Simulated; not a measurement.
Abstraction of H: C2H8Si + Te(CH2)(CH3) → C2H7Si + Te(CH3)2

Species: C2H8Si `CC[SiH3]`, singlet; Te(CH2)(CH3), doublet; C2H7Si `CC[SiH2]`, doublet; Te(CH3)2 (dimethyl telluride), singlet. A radical takes H: the energy is the difference in strength between the Si–H bond broken and the C–H bond made.

Shapes, held fixed at every level: PBE0-D4/def2-TZVP. Flexible molecules stand in one conformer, not always the lowest. Programs: an electronic-structure code. The zero-point and thermal change to 298 K, harmonic and unscaled (PBE0-D4/def2-TZVP), is +11.6 kJ/mol.

```tsv
level	kind	ΔH(298 K) (kJ/mol)	less CCSD(T)/def2-SVP	core time (sum over the molecules)
MP2/def2-TZVPP	perturbation theory	-34.7	-5.2	–
SPW92/def2-TZVPP	LDA	-26.3	+3.2	17 s
r2SCAN-D4/def2-TZVPP	meta-GGA	-16.7	+12.8	75 s
B3LYP-D4/def2-TZVPP	global hybrid	-17.3	+12.2	58 s
wB97M-V/def2-TZVPP	range-separated hybrid	-17.2	+12.3	2.6 min
wB97X-V/def2-TZVPP	range-separated hybrid	-16.1	+13.4	1.9 min
CCSD(T)/def2-SVP	coupled cluster or CI	-29.5	0.0	68 s
```

The highest level, CCSD(T)/def2-SVP, gives ΔH(298 K) = -29.5 kJ/mol; the levels span -34.7 to -16.1. The column of differences is taken from that level and isn't an error. No measured value is set beside it here. Spin contamination: Te(CH2)(CH3) (⟨S²⟩ up to 0.78). Open shells run unrestricted. For atoms past krypton def2 sets carry core potentials with scalar relativity. Outer-core shells of Te are correlated, in sets that cover them unevenly. Core time is wall time times threads, on shared x86 and Arm servers, and rough.

Time and hardware: 32 timed runs behind this (inputs of 8 to 11 atoms) needed 0.8 s to 3.5 min of wall time each (median 6.8 s), on 2 to 4 threads of AMD EPYC 7R13 or Intel Xeon Platinum 8581C (where recorded). For example: CCSD(T)/def2-SVP single point (4 runs), 2.7 to 8 s each; PBE0-D4/def2-TZVP vibrational analysis (4 runs), 50 s to 3.5 min each. Each time covers all that its run computed. Some hosts were shared, so the times are rough. The program was a development build.
